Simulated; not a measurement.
Program: an electronic-structure code.

Input:

```yaml
crystal:
  periodic: [false, false, false]
  atoms:
    - { symbol: B, position_ang: [-0.157047, -0.555711, -0.136363] }
    - { symbol: H, position_ang: [-0.229855, -1.317623, 0.798473] }
    - { symbol: "N", position_ang: [1.041404, 0.219261, -0.317708] }
    - { symbol: H, position_ang: [1.911262, -0.113356, 0.097768] }
    - { symbol: H, position_ang: [1.194153, 0.700503, -1.207304] }
    - { symbol: O, position_ang: [-1.190179, -0.346436, -1.014147] }
    - { symbol: H, position_ang: [-1.974025, -0.863317, -0.751016] }
    - { symbol: Cl, position_ang: [0.729044, 2.712967, 1.584458] }
    - { symbol: H, position_ang: [0.806444, 1.640312, 0.769039] }
basis:
  gaussian: { orbitals: "6-31G*" }
hamiltonian:
  xc: pbe
neb:
  order_check: false
  images: 9
  f_tol: 0.2
  max_iterations: 8
  final_atoms:
    - { symbol: B, position_ang: [-0.07029906, 0.61510129, -0.655795] }
    - { symbol: H, position_ang: [0.23412437, -0.33385335, 3.52328836] }
    - { symbol: "N", position_ang: [1.15032856, 0.20120352, -1.23604158] }
    - { symbol: H, position_ang: [1.24872426, -0.58808316, -1.87062211] }
    - { symbol: H, position_ang: [2.0233455, 0.68200431, -1.03800285] }
    - { symbol: O, position_ang: [-1.30033683, 0.03410189, -0.85315961] }
    - { symbol: H, position_ang: [-1.24817544, -0.73029102, -1.45897902] }
    - { symbol: Cl, position_ang: [-0.04195436, 2.03368339, 0.44503592] }
    - { symbol: H, position_ang: [0.135444, 0.16273312, 2.96747589] }
  initial_path: idpp
  relax_end_points: true
```

Launched with:

```bash
$ dft run input.yaml --threads 1 --pin off --max-ram 2048MiB --backend cpu --events-out ev --progress --plain --runs-dir out
```

Does this input run?

The program refused the input.

```
Error: invalid value for `basis.gaussian`: such a run doesn't read neb.relax_end_points; remove what it names
```

Run time: the PBE/6-31G* path search behind this (9 atoms in its input) lasted 0.05 s of wall time on one thread of AMD EPYC 7R43 (Zen 3). The host was shared, and the program was a development build.
